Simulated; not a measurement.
Gas-phase electronic energies from the program, PBE0-D4/def2-TZVP geometries. CCSD(T)/CBS adds triple-zeta CCSD(T) − MP2 to the extrapolated MP2 energy (def2 sets, frozen cores). This one scheme is used for every species. Double bonds are as drawn, so ΔE can hold a change between cis and trans. Functionals use def2-TZVPP. HSE06 is defined as in plane-wave codes. def2 core potentials past Kr. For In outer-core shells are correlated without core-valence functions, which leaves a few kJ/mol of doubt a bond. One conformer a species, not always the lowest.

Reaction (formal exchange of groups at the In–C bond): `[CH3][InH]/[CH]=C\F` + `PS` → `[CH3][InH][PH2]` + `F/C=C\S`

Is it downhill or uphill in electronic energy at CCSD(T)/CBS, and by how much? (An estimate is asked.)

Computed: Downhill: ΔE = -1.8 kcal/mol.

What do these levels give: HSE06-D4, BHLYP-D4, B2PLYP, revPBE, r2SCAN, HF/CBS(def2)? (An estimate is asked.)

The calculation gave: HSE06-D4 -4.0, BHLYP-D4 -2.2, B2PLYP -2.5, revPBE -4.2, r2SCAN -4.0, HF/CBS(def2) -0.6 kcal/mol.

Largest T1 diagnostic among the species: 0.013.

From BLYP to BHLYP (50 % exact exchange), in def2-TZVPP and without D4, ΔE moves by +1.2 kcal/mol. Leaving LDA and LC-ωPBE aside and taking each functional with its dispersion term where it has one, the values, not all of them listed here, spread over 3.1 kcal/mol, from PBE-D4 to ωB97M-V. LDA lies −1.7 kcal/mol from PBE without D4. In def2-TZVPP, CCSD(T) changes the Hartree–Fock value by −1.2 kcal/mol (the triples alone add −0.3 kcal/mol) and MP2 changes it by −1.0 kcal/mol.

Wall-clock times of runs on species here (5 to 11 atoms): PBE-D4/def2-TZVPP single point (4 runs), 0.95 to 3.1 s each; PBE0-D4/def2-TZVPP single point (4 runs), 1.1 to 4.2 s each; wB97M-V/def2-TZVPP single point (4 runs), 4.4 to 14 s each; PBE0-D4/def2-TZVP vibrational analysis (4 runs), 20 s to 3.4 min each. They ran on 2 to 4 threads of Arm Neoverse V1 or Arm Neoverse V2. The hosts were shared, so the times are rough. The program was a development build.
